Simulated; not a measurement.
Gas-phase electronic energies from the program, PBE0-D4/def2-TZVP geometries. CBS: MP2 limit from def2 TZ/QZ plus the TZ coupled-cluster correction, frozen cores. DFT in def2-TZVPP. B3LYP here is the variant with VWN-RPA as its local correlation; programs differ in this. Each species was taken in one conformer, which may not be the lowest.

`Cl[SiH]1CN1` + `CCCCS` → `SC[SiH]1CN1` + `CCCCl`  (formal exchange of groups at the Si–Cl bond)

Question: Is it downhill or uphill in electronic energy at CCSD(T)/CBS, and by how much? (Best estimate.)

Answer: the program gave: Uphill: ΔE = +1.20 eV.

Question: What do these levels give: r2SCAN-D4, PBE0-D4, ωB97M-V, PBE, B3LYP, HF/def2-TZVPP, MP2/def2-TZVPP, SCS-MP2/def2-TZVPP, HF/def2-QZVPP, MP2/def2-QZVPP, MP2/CBS(def2), CCSD/CBS(def2)? (An estimate is asked.)

Answer: The calculation gave: r2SCAN-D4 1.18, PBE0-D4 1.16, ωB97M-V 1.19, PBE 1.12, B3LYP 1.19, HF/def2-TZVPP 1.33, MP2/def2-TZVPP 1.22, SCS-MP2/def2-TZVPP 1.22, HF/def2-QZVPP 1.33, MP2/def2-QZVPP 1.23, MP2/CBS(def2) 1.23, CCSD/CBS(def2) 1.23 eV.

Largest T1 diagnostic among the species: 0.012.

In def2-TZVPP, CCSD(T) changes the Hartree–Fock value by −0.14 eV (the triples alone add −0.03 eV) and MP2 changes it by −0.11 eV. From PBE to PBE0 (25 % exact exchange), in def2-TZVPP and without D4, ΔE moves by +0.06 eV. The D4 term adds −0.04 eV with B3LYP and −0.02 eV with PBE0; it sums over pairs of atoms, weighted by their polarisabilities, and B3LYP, whose exchange is more repulsive, gets the larger term.

Wall-clock times of runs on species here (8 to 15 atoms): PBE0-D4/def2-TZVPP single point (4 runs), 3.6 to 4.6 s each; B97M-V/def2-TZVPP single point (3 runs), 8 to 15 s each; PBE0-D4/def2-TZVP relaxation (4 runs), 25 to 43 s each; CCSD(T)/def2-TZVPP single point (4 runs), 52 s to 18 min each. They ran on 2 to 4 threads of various Arm Neoverse and Intel Xeon processors. The hosts were shared with other jobs. The program was a development build.
